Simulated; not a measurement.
The lawrencium ion Lr53+, configuration [Kr] 4d10 4f4 (the NIST ground configuration).

All-electron calculation, Dirac Kohn-Sham, LB94 model potential, spin-unpolarised, spherical densities, finite nucleus; open shells fill j = l - 1/2 first; Fermi nuclear charge, rms radius 5.95 fm (estimated from 0.836 A^(1/3) + 0.57 fm). Program: a radial shooting solver on a logarithmic mesh with Libxc functionals.

Energy parts (hartree):
| part | energy |
|---|---|
| kinetic | 47746.1795 |
| electron-nucleus | -90811.0732 |
| Hartree | 7769.2595 |
(The LB94 potential has no energy functional, so no total or exchange-correlation energy is given.)

Orbitals (lengths in bohr, moments of r in powers of bohr; r(90%) holds 90 % of the orbital's charge):
orbital,occ.,eigenvalue (hartree),r(90%)
1s1/2,2,-5745.123,0.0214
2s1/2,2,-1200.454,0.0751
2p1/2,2,-1168.312,0.0641
2p3/2,4,-915.3917,0.0799
3s1/2,2,-383.3273,0.182
3p1/2,2,-368.1082,0.174
3p3/2,4,-307.4458,0.202
3d3/2,4,-283.5402,0.179
3d5/2,6,-272.1288,0.186
4s1/2,2,-164.9431,0.363
4p1/2,2,-157.8755,0.361
4p3/2,4,-139.1560,0.406
4d3/2,4,-128.1237,0.398
4d5/2,6,-124.6472,0.410
4f5/2,4,-111.2082,0.379
4f7/2,0,-110.1151,0.383

The highest occupied level is 4f5/2 at -3026.1 eV. Summed over all electrons, <r^2> = 2.161 bohr^2, which gives a Langevin (diamagnetic) susceptibility term of -1.71 x 10^-6 cm^3/mol. The density falls to 0.001 e/bohr^3 at r = 0.82 bohr. The electron density at the nucleus is 1.573e+07 e/bohr^3. For comparison, the ionisation energy in NIST's Atomic Spectra Database is 2960 eV (theoretical). In exact Kohn-Sham theory the highest level is minus the ionisation energy, but local and semilocal functionals leave it too shallow, through self-interaction and a potential that decays too fast; potentials with the right tail come closer.

Beside tabulated values, note that spin-unpolarised runs miss the spin-polarisation part of the exchange energy of open shells.

Run time: the calculation behind this took 0.16 s (wall time) on one thread (processor not recorded).
